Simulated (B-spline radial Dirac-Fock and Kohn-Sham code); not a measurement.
## Electron momentum distribution of Md⁹⁰⁺: Compton profiles

System: the Md⁹⁰⁺ ion in the configuration 1s2 2s2 2p6 3s1.

The run's input, task.json:

```json
{"items": [{
  "Z": 101,
  "q": 90,
  "cfg": [[1, 0, 2], [2, 0, 2], [2, 1, 6], [3, 0, 1]],
  "A": 258,
  "rrms": 5.8921,
  "do": ["scatter"],
  "s": [0.0, 0.05, 0.1, 0.15, 0.2, 0.25, 0.3, 0.35, 0.4, 0.45, 0.5, 0.6, 0.7, 0.8, 0.9, 1.0, 1.1, 1.2, 1.4, 1.6, 1.8, 2.0, 2.5, 3.0, 3.5, 4.0, 5.0, 6.0],
  "pz": [0, 0.1, 0.2, 0.3, 0.4, 0.5, 0.6, 0.8, 1.0, 1.2, 1.4, 1.6, 1.8, 2.0, 2.5, 3.0, 4.0, 5.0, 7.0, 10.0, 15.0, 20.0, 30.0, 40.0, 60.0, 100.0],
  "hv_scatter": [1000, 5000, 8047.8, 17479.3, 20000, 30000, 100000, 200000]
}]}
```

Run with: `python xray_run.py task.json out`

Model: the impulse approximation on Dirac-Fock densities. Program: a radial finite-basis atomic code. pz is in atomic units of momentum; subshell profiles are per electron, for a selection of subshells; open shells are spread over both j values by their weights.

```csv
pz,J total,J 1s1/2,J 2p1/2,J 2p3/2,J 3s1/2
0,0.1783,0.00635,0.0107,0.0134,0.0454
0.8,0.1779,0.00635,0.0107,0.0134,0.0451
1,0.1777,0.00634,0.0107,0.0134,0.0449
1.2,0.1774,0.00634,0.0107,0.0134,0.0447
1.4,0.1771,0.00634,0.0107,0.0134,0.0444
1.6,0.1768,0.00634,0.0107,0.0134,0.0442
1.8,0.1764,0.00634,0.0107,0.0134,0.0439
2,0.1760,0.00634,0.0107,0.0134,0.0435
2.5,0.1748,0.00634,0.0107,0.0134,0.0425
3,0.1733,0.00633,0.0107,0.0134,0.0413
4,0.1697,0.00633,0.0107,0.0134,0.0384
5,0.1654,0.00631,0.0107,0.0133,0.0350
7,0.1553,0.00628,0.0107,0.0133,0.0274
10,0.1395,0.00622,0.0107,0.0132,0.0166
15,0.1176,0.00606,0.0104,0.0126,0.00632
20,0.1009,0.00585,0.00981,0.0114,0.00416
30,0.06977,0.00531,0.00788,0.00806,0.00342
40,0.04396,0.00467,0.00560,0.00483,0.00142
60,0.01837,0.00337,0.00235,0.00142,0.000169
100,0.005410,0.00156,0.000418,0.000134,0.000114
```

J(0) = 0.1783. The 2p3/2 subshell gives the largest part, 30 %.

Mean momentum ⟨p⟩ by subshell (a.u.): 1s1/2 135, 2s1/2 48.6, 2p1/2 62.2, 2p3/2 47.0, 3s1/2 25.9.

Values without a named source are computed, but for edge energies of neutral atoms, which are taken from tables.
